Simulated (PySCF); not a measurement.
Calculation: CAM-B3LYP-D3(BJ)/def2-TZVP // CAM-B3LYP-D3(BJ)/def2-SVP (PySCF 2.14.0). All species are isolated molecules in the gas phase. One relaxed conformer stands for a flexible species; it need not be the lowest. Excitations are Tamm–Dancoff values on a coarser integration grid. The basis has no diffuse functions, so Rydberg states are missing or too high.

Reference species (SMILES): `[C@H]12[C@H](C=O)[C@H](CC1)CC2` (O–C–C–C torsion 1°) (neutral, multiplicity 1).

```json
{
  "HOMO": "-8.75 eV",
  "S1–T1 gap (TDA)": "0.63 eV"
}
```

Changed species: `[C@]12(C=O)C[C@H](CC1)CC2` (O–C–C–C torsion 131°).

Task: Predict the effect on the HOMO and S1–T1 gap (TDA).

Result: the HOMO rises by 0.03 eV, to -8.72 eV; the S1–T1 gap (TDA) is nearly the same.
